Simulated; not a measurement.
Reactions of C2H6AlNS, SMILES `CC(=S)[NH][AlH2]`.

Program: an electronic-structure code. Geometries: PBE0-D4/def2-TZVP. ΔE: electronic, gas phase. CCSD(T)/CBS adds triple-zeta CCSD(T) − MP2 to the extrapolated MP2 energy (def2 sets, frozen cores). This one scheme is used for every species. Double bonds are as drawn, so ΔE can hold a change between cis and trans. Functionals use def2-TZVPP. B3LYP here is the variant with VWN-RPA as its local correlation; programs differ in this. One conformer a species, not always the lowest. Close contacts that the SMILES don't draw, and that count in the energies: S···Al 2.50 Å in `[AlH2][O]CS[SiH3]`.

| reaction | PBE-D4 (kJ/mol) | PBE0-D4 (kJ/mol) | B3LYP-D4 (kJ/mol) | CCSD/CBS(def2) (kJ/mol) |
| --- | --- | --- | --- | --- |
| `CC(=S)[NH][AlH2]` + `OCS[SiH3]` → `[AlH2][O]CS[SiH3]` + `CC(N)=S` | -74 | -75 | -69 | -65 |
| `CC(=S)[NH][AlH2]` + H₂ → `CC=S` + `[NH2][AlH2]` | 8 | 3 | 1 | -15 |
| `CC(=S)[NH][AlH2]` + `C=C=N` → `C=C=[N][AlH2]` + `CC(N)=S` | -32 | -34 | -35 | -30 |
| `CC(=S)[NH][AlH2]` + `N=C(N)O` → `N/C(O)=[N]\[AlH2]` + `CC(N)=S` | -24 | -24 | -24 | -18 |
| `CC(=S)[NH][AlH2]` + `CC[SiH3]` → `[AlH2][CH2][SiH3]` + `CNC(C)=S` | 88 | 89 | 96 | 99 |
| `CC(=S)[NH][AlH2]` + HCl → `[AlH2][Cl]` + `CC(N)=S` | -76 | -80 | -76 | -78 |
| `CC(=S)[NH][AlH2]` + `N=C[SiH3]` → `[AlH2]/[N]=C\[SiH3]` + `CC(N)=S` | -1 | 2 | 1 | 11 |
| `CC(=S)[NH][AlH2]` + H₂O → `CC(O)=S` + `[NH2][AlH2]` | 6 | 10 | 9 | 13 |
| `CC(=S)[NH][AlH2]` + disiloxane → `[AlH2][SiH2]O[SiH3]` + `CC(N)=S` | 83 | 86 | 101 | 104 |

**Question.** Give the CCSD(T)/CBS values in the same order. (Estimate.)

**Answer.** The program gave: -68, -9, -28, -16, 98, -75, 12, 14, 105 kJ/mol.

Largest T1 diagnostic: 0.017, for `CC(=S)[NH][AlH2]`.

Wall times of runs on species here (2 to 12 atoms): PBE-D4/def2-TZVPP single point (22 runs), 0.1 to 3.8 s each; B3LYP-D4/def2-TZVPP single point (22 runs), 0.1 to 8 s each; PBE0-D4/def2-TZVP relaxation (22 runs), 0.15 s to 1.9 min each; PBE0-D4/def2-TZVP vibrational analysis (17 runs), 0.15 s to 3 min each. They ran on 2 to 4 threads of various Arm Neoverse and Intel Xeon processors (where recorded). Some hosts were shared, so the times are rough. The program was a development build.
